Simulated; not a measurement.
Task: Valence configurations of the thorium ion Th2+ (all share [Rn]). All-electron calculation, scalar-relativistic Kohn-Sham, r2SCAN, spin-polarised, spherical densities, finite nucleus; open shells are filled with parallel spins first (spin-orbit coupling, left out, can overturn this in heavy ions); meta-GGA in the generalised Kohn-Sham scheme; Fermi nuclear charge, rms radius 5.7848 fm. Program: a radial shooting solver on a logarithmic mesh with Libxc functionals. Order these by energy: 5f1 7p1; 5f1.5 6d0.5; 5f2; 5f0.5 6d1.5; 6d2; 6d0.5 7p1.5; 6d1 7p1; 5f0.5 6d1 7s0.5; 5f1 6d0.5 7s0.5; 5f1 6d1.

Result: From the lowest, in eV above it: 5f1 6d0.5 7s0.5 0.000; 5f1 6d1 0.138; 5f0.5 6d1 7s0.5 0.142; 5f0.5 6d1.5 0.161; 5f1.5 6d0.5 0.409; 6d2 0.502; 5f2 0.947; 5f1 7p1 4.383; 6d1 7p1 5.774; 6d0.5 7p1.5 8.399. NIST lists [Rn] 5f1 6d1 as the ground configuration; this level of theory puts 5f1 6d0.5 7s0.5 lower, by 0.138 eV. The energies are those of spherical high-spin densities, not of single terms.

Cost: 10 timed runs behind this took 0.39 to 0.49 s of wall time each (median 0.43 s), on one thread (processor not recorded).
